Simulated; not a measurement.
Consider the hydrogenolysis of a C–C bond: `CCCCCCCCCCCC` + H₂ → `CCCCCCC` + `CCCCC`.

Gas-phase electronic energies from the program, PBE0-D4/def2-TZVP geometries. CCSD(T)/CBS is the MP2 limit (def2-TZVPP, def2-QZVPP) plus CCSD(T) − MP2 in def2-TZVPP, frozen cores. This one scheme is used for every species. Functionals use def2-TZVPP. B3LYP here is the variant with VWN-RPA as its local correlation; programs differ in this. HSE06 is defined as in plane-wave codes. One conformer a species, not always the lowest.

```csv
level,ΔE (kJ/mol),difference from CCSD(T)/CBS
LDA (SPW92),-56.9,6.4
PBE-D4,-64.8,-1.5
B97M-V,-71.5,-8.2
B3LYP-D4,-69.3,-6.0
r2SCANh-D4,-68.7,-5.4
ωB97X-V,-65.2,-1.9
B2PLYP,-83.6,-20.3
PBE,-84.8,-21.5
B3LYP,-98.4,-35.1
r2SCAN0,-79.4,-16.1
HSE06,-86.4,-23.1
LC-ωPBE,-85.5,-22.2
RPA@PBE/def2-TZVPP,-61.5,1.8
MP2/def2-TZVPP,-57.7,5.6
CCSD(T)/def2-TZVPP,-63.0,0.3
SCS-MP2/def2-QZVPP,-67.9,-4.6
CCSD(T)/CBS,-63.3,0
```

Largest T1 diagnostic among the species: 0.009.

In def2-TZVPP, CCSD(T) changes the Hartree–Fock value by +48.6 kJ/mol (the triples alone add +8.1 kJ/mol) and MP2 changes it by +53.8 kJ/mol. From BLYP to BHLYP (50 % exact exchange), in def2-TZVPP and without D4, ΔE moves by +5.2 kJ/mol.

CCSD(T)/CBS has its own doubt, a few kJ/mol and more with outer-core shells, so smaller differences from it don't rank the levels.

Wall times of runs on species here (2 to 38 atoms): CCSD(T)/def2-QZVPP single point, 0.15 s on 2 threads; CCSD(T)/def2-TZVPP single point (4 runs), 0.1 s to 6.1 min each on 2 to 11 threads, plus one NVIDIA H100 GPU for 3 of the runs. The processor was AMD EPYC 7R13 (where recorded). Some hosts and some GPUs were shared with other jobs. The program was a development build.
